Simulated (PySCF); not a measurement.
Exercise with solution: chemical shift, span and skew from a shielding tensor

Ga2(mu-F)2(H)2(F)2 (F₄Ga₂H₂; F5 and F7 bridge the Ga atoms, the H atoms are terminal and trans), SMILES [F][GaH][F].[F][GaH][F] (of the two monomers; the molecule is their bridged dimer), neutral, multiplicity 1. Atoms are numbered in the order given.

```xyz
8

Ga    -0.4224     1.4242     0.0000
Ga     0.4224    -1.4242     0.0000
H      1.8942    -1.8621     0.0000
F      1.0245     2.4051     0.0000
F      0.0000     0.0000     1.2339
H     -1.8942     1.8621     0.0000
F      0.0000     0.0000    -1.2339
F     -1.0245    -2.4051     0.0000
```
Charge 0, spin multiplicity 1.

Geometry: TPSSh-D3(BJ)/def2-SVP. The isomer is the one that the SMILES or the coordinates give; other isomers of the formula were not compared.

GIAO shieldings from B3LYP/pcSseg-1 in PySCF, non-relativistic, no solvent. The symmetric part of the tensor of F5 has the principal values 237.0, 365.3, 370.6 ppm. The same nucleus in CFCl3 has σ = 161.7 ppm at this level (PySCF, at its B3LYP-D3(BJ)/def2-TZVP geometry).

Q: Work out the isotropic shielding, the ¹⁹F shift against CFCl3, the span and the skew.

A: 
σ(iso) = (σ11 + σ22 + σ33)/3 = 324.3 ppm. δ = σ(ref) − σ(iso) = 161.7 − (324.3) = -162.6 ppm.
Span Ω = σ33 − σ11 = 133.6 ppm. Skew κ = 3(σ(iso) − σ22)/Ω = -0.92. Tumbling in solution averages the tensor to δ; in a static solid the shielding alone would spread this spin-1/2 line over Ω.
